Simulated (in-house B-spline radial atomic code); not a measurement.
Mc⁴⁺. Computed with a B-spline radial atomic code. Model: all-electron spherical atom, spin shells full or empty, radial basis limit, no spin-orbit coupling, Breit or QED, empty-state partial waves extrapolated as (l+1/2)^-4, RPA, G0W0 and static COHSEX of the highest shell as one setting changes (uncorrelated shells keep exact exchange).

Configuration taken from the isoelectronic series.

In a row where one electron alone is correlated, RPA and GW hold only self-correlation.

Without the two-electron picture change, core correlation of heavy ions comes too large.

Given: element Mc; charge 4; filled core Rn; hamiltonian one-electron scalar X2C; mean-field start HSE06; highest l of empty states 9; nuclear rms radius 6.1036 fm; highest mean-field shell 7s up.

Shell: 5f 7 7, 6d 5 5, 7s 1 0 (electrons up and down).

| lowest nl shells left uncorrelated | RPA correlation energy (hartree) | G0W0 level (eV) | G0W0 minus most complete (meV) | COHSEX level (eV) | linearised minus solved G0W0 (meV) |
| --- | --- | --- | --- | --- | --- |
| 0 | -10.942 | -60.317 | 0 | -62.528 | -24.4 |
| 1 | -10.447 | -60.317 | 0.2 | -62.528 | -24.4 |
| 2 | -10.18 | -60.318 | -0.4 | -62.529 | -24.4 |
| 3 | -9.457 | -60.316 | 0.8 | -62.527 | -24.4 |
| 4 | -9.2425 | -60.319 | -1.8 | -62.533 | -24.4 |
| 5 | -8.5698 | -60.318 | -0.7 | -62.533 | -24.4 |
| 6 | -7.422 | -60.311 | 6 | -62.522 | -24.3 |
| 7 | -7.2287 | -60.32 | -2.5 | -62.542 | -24.4 |
| 8 | -6.6348 | -60.319 | -1.5 | -62.547 | -24.4 |
| 9 | -5.5703 | -60.303 | 14 | -62.523 | -24.2 |
| 10 | ? | ? | ? | ? | ? |
| 11 | -3.8493 | -60.267 | 50.4 | -62.486 | -23.8 |
| 12 | -3.3514 | -60.273 | 44 | -62.514 | -23.9 |
| 13 | -2.4593 | -60.245 | 71.8 | -62.448 | -23.6 |
| 14 | -2.2694 | -60.304 | 12.7 | -62.561 | -24.3 |
| 15 | ? | ? | ? | ? | ? |
| 16 | -0.55109 | -60.003 | 314.6 | -62.099 | -22.4 |
| 17 | -0.0097769 | -59.064 | 1253.4 | -59.645 | 1.2 |

Problem. What follows for lowest nl shells left uncorrelated = 15?

Solution. RPA correlation energy -0.88776 hartree; G0W0 level -59.983 eV; G0W0 minus most complete 333.7 meV; COHSEX level -62.029 eV; linearised minus solved G0W0 -20.8 meV.

Problem. What follows for lowest nl shells left uncorrelated = 10?

Solution. RPA correlation energy -4.0005 hartree; G0W0 level -60.25 eV; G0W0 minus most complete 67.1 meV; COHSEX level -62.446 eV; linearised minus solved G0W0 -23.6 meV.

Timing: 18 timed runs behind this took 2.5 to 18 s of wall time each (median 9.8 s), on one thread of Arm Neoverse V1. The hosts were shared with other jobs, which can slow a run.
